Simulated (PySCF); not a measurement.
Isomers of C6H12NP, mass 129.071 u with the commonest isotopes. Theory: PBE0/pcSseg-1 in PySCF (dipole) on a GFN2-xTB geometry, gas phase. One conformer each, none proved a minimum here; rigid rotors.

Problem. Order these by rotational constant A, smallest first.
A. `[CH3:1]/[CH:2]=[P:3]/[N:4]1[CH2:5][CH2:6][CH2:7][CH2:8]1` with C2–P3–N4–C5 22°, P3–N4–C5–C6 154°, N4–C5–C6–C7 -21°, C5–C6–C7–C8 37°, C6–C7–C8–N4 -39°
B. `N=[P@]12CC[C@H](CC1)C2`
C. `[CH3:1][CH2:2][CH2:3][PH:4][CH2:5][CH2:6][C:7]#[N:8]` with C1–C2–C3–P4 58°, C2–C3–P4–C5 75°, C3–P4–C5–C6 163°, P4–C5–C6–C7 179°
D. `[CH:1]#[C:2][P:3]([CH3:4])[CH2:5][N:6]([CH3:7])[CH3:8]` with C2–P3–C5–N6 89°, P3–C5–N6–C7 -65°
E. `[CH3:1][CH:2]([CH3:3])[P:4]([CH3:5])[CH2:6][C:7]#[N:8]` with C1–C2–P4–C5 -71°, C2–P4–C6–C7 164°
F. `[CH3:1][CH:2]=[P:3]1([N:4]([CH3:5])[CH3:6])[CH:7]=[CH:8]1` with C2–P3–N4–C5 150°
G. `[CH3:1][CH2:2][CH2:3][P:4]([CH3:5])[CH2:6][C:7]#[N:8]` with C1–C2–C3–P4 60°, C2–C3–P4–C5 73°, C3–P4–C6–C7 -52°

Solution. D (2359 MHz), F (2464 MHz), B (2805 MHz), G (2889 MHz), E (3327 MHz), C (3635 MHz), A (4572 MHz).

Problem. Order these by rotational constant B, smallest first.
A. `[CH3:1][CH2:2][P@:3]1(=[NH:4])[CH:5]=[CH:6][CH2:7][CH2:8]1` with C1–C2–P3–N4 -44°, C2–P3–C5–C6 -105°, C5–C6–C7–C8 -13°, C6–C7–C8–P3 14°, C2–P3–C8–C7 94°
B. `[CH3:1]/[CH:2]=[P:3]/[N:4]1[CH2:5][CH2:6][CH2:7][CH2:8]1` with C2–P3–N4–C5 22°, P3–N4–C5–C6 154°, N4–C5–C6–C7 -21°, C5–C6–C7–C8 37°, C6–C7–C8–N4 -39°
C. `[CH3:1][C:2]([CH3:3])([CH3:4])[PH:5][CH2:6][C:7]#[N:8]` with C2–P5–C6–C7 -53°
D. `N=[P@]12CC[C@H](CC1)C2`
E. `[CH3:1][CH2:2][CH2:3][P:4]([CH3:5])[CH2:6][C:7]#[N:8]` with C1–C2–C3–P4 60°, C2–C3–P4–C5 73°, C3–P4–C6–C7 -52°
F. `[CH3:1][CH:2]=[P:3]1([N:4]([CH3:5])[CH3:6])[CH:7]=[CH:8]1` with C2–P3–N4–C5 150°
G. `[CH3:1][CH2:2][CH2:3][PH:4][CH2:5][CH2:6][C:7]#[N:8]` with C1–C2–C3–P4 58°, C2–C3–P4–C5 75°, C3–P4–C5–C6 163°, P4–C5–C6–C7 179°

Solution. G (657.0 MHz), B (929.0 MHz), E (989.1 MHz), C (1252 MHz), A (1315 MHz), F (1473 MHz), D (1774 MHz).

Problem. Order these by radius of gyration √(Σ m r²/M), smallest first.
A. `[CH3:1][CH2:2][CH2:3][PH:4][CH2:5][CH2:6][C:7]#[N:8]` with C1–C2–C3–P4 58°, C2–C3–P4–C5 75°, C3–P4–C5–C6 163°, P4–C5–C6–C7 179°
B. `[CH3:1][CH2:2][CH2:3][P:4]([CH3:5])[CH2:6][C:7]#[N:8]` with C1–C2–C3–P4 60°, C2–C3–P4–C5 73°, C3–P4–C6–C7 -52°
C. `[CH3:1][CH:2]=[P:3]1([N:4]([CH3:5])[CH3:6])[CH:7]=[CH:8]1` with C2–P3–N4–C5 150°
D. `[CH3:1][CH:2]([CH3:3])[P:4]([CH3:5])[CH2:6][C:7]#[N:8]` with C1–C2–P4–C5 -71°, C2–P4–C6–C7 164°
E. `[CH3:1][CH2:2][P@:3]1(=[NH:4])[CH:5]=[CH:6][CH2:7][CH2:8]1` with C1–C2–P3–N4 -44°, C2–P3–C5–C6 -105°, C5–C6–C7–C8 -13°, C6–C7–C8–P3 14°, C2–P3–C8–C7 94°
F. `[CH:1]#[C:2][P:3]([CH3:4])[CH2:5][N:6]([CH3:7])[CH3:8]` with C2–P3–C5–N6 89°, P3–C5–N6–C7 -65°
G. `[CH3:1][C:2]([CH3:3])([CH3:4])[PH:5][CH2:6][C:7]#[N:8]` with C2–P5–C6–C7 -53°
H. `N=[P@]12CC[C@H](CC1)C2`

Solution. H (1.758 Å), E (1.943 Å), C (2.009 Å), G (2.046 Å), F (2.104 Å), B (2.186 Å), D (2.223 Å), A (2.590 Å).

```json
{"SMILES": "CCCP(C)CC#N", "point group": "C1", "Ia (u·Å²)": "174.95", "Ib (u·Å²)": "510.95", "Ic (u·Å²)": "548.17", "κ": "-0.93", "μa (D)": "2.02", "μb (D)": "1.59", "μc (D)": "1.03"}
{"SMILES": "CCCPCCC#N", "point group": "C1", "Ia (u·Å²)": "139.02", "Ib (u·Å²)": "769.25", "Ic (u·Å²)": "823.55", "κ": "-0.97", "μa (D)": "3.49", "μb (D)": "1.52", "μc (D)": "0.51"}
{"SMILES": "CC(C)P(C)CC#N", "point group": "C1", "Ia (u·Å²)": "151.89", "Ib (u·Å²)": "510.25", "Ic (u·Å²)": "613.96", "κ": "-0.87", "μa (D)": "4.37", "μb (D)": "0.61", "μc (D)": "1.76"}
{"SMILES": "N=[P@]12CC[C@H](CC1)C2", "point group": "C1", "Ia (u·Å²)": "180.16", "Ib (u·Å²)": "284.89", "Ic (u·Å²)": "332.54", "κ": "-0.60", "μa (D)": "3.30", "μb (D)": "1.16", "μc (D)": "0.29"}
{"SMILES": "CC[P@]1(=N)C=CCC1", "point group": "C1", "Ia (u·Å²)": "182.23", "Ib (u·Å²)": "384.24", "Ic (u·Å²)": "407.62", "κ": "-0.90", "μa (D)": "0.83", "μb (D)": "2.69", "μc (D)": "1.90"}
{"SMILES": "CC=P1(N(C)C)C=C1", "point group": "C1", "Ia (u·Å²)": "205.10", "Ib (u·Å²)": "343.14", "Ic (u·Å²)": "493.28", "κ": "-0.38", "μa (D)": "1.85", "μb (D)": "1.40", "μc (D)": "0.47"}
{"SMILES": "C/C=P/N1CCCC1", "point group": "C1", "Ia (u·Å²)": "110.53", "Ib (u·Å²)": "543.98", "Ic (u·Å²)": "622.30", "κ": "-0.94", "μa (D)": "1.76", "μb (D)": "1.00", "μc (D)": "0.22"}
{"SMILES": "CC(C)(C)PCC#N", "point group": "C1", "Ia (u·Å²)": "202.54", "Ib (u·Å²)": "403.70", "Ic (u·Å²)": "474.07", "κ": "-0.74", "μa (D)": "2.01", "μb (D)": "1.66", "μc (D)": "0.99"}
{"SMILES": "C#CP(C)CN(C)C", "point group": "C1", "Ia (u·Å²)": "214.24", "Ib (u·Å²)": "395.91", "Ic (u·Å²)": "532.34", "κ": "-0.54", "μa (D)": "0.01", "μb (D)": "0.12", "μc (D)": "0.66"}
```

Time and hardware: 9 timed runs behind this (PBE0/pcSseg-1 NMR shielding; inputs of 20 atoms) needed 36 s to 1.8 min of wall time each (median 98 s), on one thread of various Arm Neoverse processors (where recorded). Some hosts were shared with other jobs, which can slow a run.
